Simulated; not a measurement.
Reaction (formal hydrolysis of a B–C bond): `NBC1N[SiH2]1` + H₂O → `NBO` + `C1N[SiH2]1`

Isolated molecules relaxed with PBE0-D4/def2-TZVP; ΔE leaves out vibrations. CCSD(T)/CBS adds triple-zeta CCSD(T) − MP2 to the extrapolated MP2 energy (def2 sets, frozen cores). This one scheme is used for every species. DFT in def2-TZVPP. B3LYP here is the variant with VWN-RPA as its local correlation; programs differ in this. Each species was taken in one conformer, which may not be the lowest.

`NBC1N[SiH2]1`:

```xyz
12

N    -0.803    0.797    1.974
B     0.123    0.700    0.934
C    -0.275    0.140   -0.449
N     0.671    0.356   -1.607
Si    0.664   -1.298   -1.140
H    -0.552    1.104    2.897
H    -1.775    0.555    1.881
H     1.258    1.019    1.151
H    -1.336    0.089   -0.714
H     0.222    0.674   -2.453
H     1.909   -1.838   -0.559
H    -0.107   -2.297   -1.916
```

H₂O:

Cartesian coordinates in Å:
```
O -0.217 0.301 0.119
H -0.522 -0.517 -0.280
H 0.738 0.216 0.161
```

`NBO`:

Cartesian coordinates in Å:
```
N 0.010 0.288 -1.029
B 0.131 0.104 0.351
O -0.485 -0.977 0.928
H -0.512 -0.340 -1.616
H 0.435 1.057 -1.512
H 0.767 0.885 1.006
H -0.345 -1.017 1.873
```

`C1N[SiH2]1`:

```xyz
8

C     0.274    0.758    0.489
N     0.471   -0.717    0.623
Si   -0.693   -0.353   -0.596
H    -0.131    1.234    1.377
H     1.081    1.329    0.030
H     1.404   -1.056    0.442
H    -0.323   -0.414   -2.029
H    -2.083   -0.781   -0.336
```

```tsv
level	ΔE (kcal/mol)	difference from CCSD(T)/CBS
PBE-D4	-22.3	0.2
r2SCAN-D4	-24.1	-1.6
B3LYP-D4	-24.3	-1.8
ωB97X-V	-24.6	-2.1
ωB97M-V	-24.2	-1.7
PBE	-23.5	-1.0
r2SCAN	-24.4	-1.9
B3LYP	-26.1	-3.6
MP2/def2-TZVPP	-23.0	-0.5
SCS-MP2/def2-TZVPP	-24.1	-1.6
CCSD/def2-TZVPP	-24.2	-1.7
CCSD(T)/def2-TZVPP	-23.4	-0.9
MP2/def2-QZVPP	-22.4	0.1
SCS-MP2/def2-QZVPP	-23.6	-1.1
MP2/CBS(def2)	-22.0	0.5
CCSD/CBS(def2)	-23.3	-0.8
CCSD(T)/CBS	-22.5	0
```

Largest T1 diagnostic among the species: 0.013.

The D4 term adds +1.8 kcal/mol with B3LYP and +1.1 kcal/mol with PBE0; it sums over pairs of atoms, weighted by their polarisabilities, and B3LYP, whose exchange is more repulsive, gets the larger term. In def2-TZVPP, CCSD(T) changes the Hartree–Fock value by +5.4 kcal/mol (the triples alone add +0.8 kcal/mol) and MP2 changes it by +5.8 kcal/mol.

CCSD(T)/CBS has its own doubt, a few kJ/mol and more with outer-core shells, so smaller differences from it don't rank the levels.

Wall-clock times of runs on species here (3 to 12 atoms): PBE-D4/def2-TZVPP single point (4 runs), 0.25 to 2.4 s each on 2 to 4 threads; B3LYP-D4/def2-TZVPP single point (4 runs), 0.25 to 4 s each on 2 to 4 threads; B97M-V/def2-TZVPP single point (3 runs), 0.55 to 8 s each on 2 threads; wB97M-V/def2-TZVPP single point (4 runs), 0.55 to 10 s each on 2 to 4 threads; PBE0-D4/def2-TZVP relaxation (4 runs), 0.8 to 27 s each on 2 to 4 threads; PBE0-D4/def2-TZVP vibrational analysis (3 runs), 0.8 to 72 s each on 2 threads. They ran on Arm Neoverse V1 or Arm Neoverse V2 (where recorded). Some hosts were shared, and the program was a development build.
